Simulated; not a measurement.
Cu(IH)(CF3) (C₄H₄CuF₃N₂). Charge 0, multiplicity 3. Geometry PBE-D4/def2-SVP, that of the neutral singlet; atoms count from 1.

```
atom   x (Å)   y (Å)   z (Å)
 Cu1   0.967  -0.437   1.024
  C2  -0.269   0.127  -0.286
  N3  -0.033   0.530  -1.571
  C4  -1.191   0.873  -2.251
  C5  -2.219   0.683  -1.362
  N6  -1.629   0.233  -0.192
  H7   0.908   0.564  -1.963
  H8  -1.197   1.219  -3.288
  H9  -3.297   0.829  -1.473
 H10  -2.131  -0.001   0.665
 C11   2.246  -1.026   2.380
 F12   2.836   0.003   3.090
 F13   3.309  -1.751   1.876
 F14   1.700  -1.845   3.351
```

At PBE0-D4/def2-TZVP a singlet of charge 0 lies 3.91 eV below the triplet at the same geometry.

(1) Estimate the Mulliken populations from the PBE0/def2-TZVP orbitals of the program.

(2) Where does the spin sit?

(3) And the Mayer bond orders between heavy atoms (over 0.3)?

Results:

(1) 
```
atom  charge (e)  spin (α − β)  d electrons
 Cu1       -0.13          1.24         9.43
  C2        0.06          0.43            –
  N3       -0.24          0.12            –
  C4       -0.10          0.02            –
  C5       -0.10          0.02            –
  N6       -0.23          0.12            –
  H7        0.24         -0.01            –
  H8        0.15          0.00            –
  H9        0.15          0.00            –
 H10        0.24         -0.01            –
 C11        0.51          0.04            –
 F12       -0.18          0.01            –
 F13       -0.18          0.01            –
 F14       -0.19          0.01            –
```
Mulliken values depend strongly on the basis.

(2) Summed by element: Cu 1.24, C 0.50, N 0.24, H -0.02, F 0.04, of 2 unpaired in all. Largest on single atoms: Cu1 1.24, C2 0.43, N3 0.12.

(3) Cu1–C2 0.99 (1.89 Å); Cu1–C11 0.74 (1.95 Å); C2–N3 1.10 (1.37 Å); C2–N6 1.10 (1.37 Å); N3–C4 1.11 (1.39 Å); C4–C5 1.75 (1.37 Å); C5–N6 1.11 (1.39 Å); C11–F12 1.08 (1.38 Å); C11–F13 1.07 (1.38 Å); C11–F14 1.07 (1.38 Å).
